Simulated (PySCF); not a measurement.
The vertical singlet excitations below were computed for one of the candidates. Computed with TDDFT PBE0/def2-SVPD, vertical, gas phase, core orbitals frozen in the response (PySCF 2.14.0, density-fitted response routines). Geometries: GFN2-xTB, one conformer each.

| state | E (eV) | λ (nm) | f |
| --- | --- | --- | --- |
| S1 | 4.57 | 271.3 | 0.0038 |
| S2 | 5.22 | 237.3 | 0.012 |
| S3 | 5.75 | 215.7 | 0.029 |
| S4 | 6.26 | 198.1 | 0.015 |
| S5 | 6.52 | 190.3 | 0.0025 |
| S6 | 6.88 | 180.2 | 0.0071 |
| S7 | 6.97 | 177.9 | 0.044 |
| S8 | 7.02 | 176.6 | 0.093 |

Triplets computed (Tamm–Dancoff): 3.84, 4.53, 4.98 eV.

Orbital energies (eV): HOMO-3 -9.94, HOMO-2 -8.42, HOMO-1 -7.35, HOMO -6.78, LUMO -0.56, LUMO+1 0.18, LUMO+2 0.92.

Task: Which structure fits?
A. `Cn1ccc(O)c1`
B. `CCNC(C)=S`
C. `C/N=C\[C@H](C)S`
D. `Cn1cccc1`

Result: C. Its S1 lies at 4.57 eV; the nearest of the others has S1 at 5.14 eV. S1 is HOMO→LUMO (87%). Löwdin shares by element: HOMO nitrogen 33%, sulfur 30%, carbon 18% or more (atoms not listed hold the other 18%); LUMO carbon 32% or more, sulfur 26%, nitrogen 24% (atoms not listed hold the other 17%). At the same level the other candidates give, for their lowest levels:
- `CCNC(C)=S`: 3.49 eV (f 0.000); 5.20 eV (f 0.181); 5.35 eV (f 0.074); 5.84 eV (f 0.004); 6.19 eV (f 0.002); T1 3.16 eV; HOMO -5.93, LUMO -0.75 eV
- `Cn1ccc(O)c1`: 5.14 eV (f 0.002); 5.47 eV (f 0.001); 5.82 eV (f 0.100); 6.03 eV (f 0.003); 6.21 eV (f 0.009); T1 4.18 eV; HOMO -5.72, LUMO 0.64 eV
- `Cn1cccc1`: 5.75 eV (f 0.000); 6.33 eV (f 0.130); 6.43 eV (f 0.021); 6.48 eV (f 0.024); 6.58 eV (f 0.000); T1 4.38 eV; HOMO -6.06, LUMO 0.74 eV

Shape of the structure used: `[CH3:1]/[N:2]=[CH:3]\[C@H:4]([CH3:5])[SH:6]`: N2–C3–C4–C5 -145°, H–S6–C4–C3 -56°.

Time and hardware: 4 timed runs behind this (TDDFT PBE0/def2-SVPD; inputs of 13 to 15 atoms) took 19 to 55 s of wall time each, on one thread of various Arm Neoverse and Intel Xeon processors (where recorded). Some hosts were shared, so the times are rough.
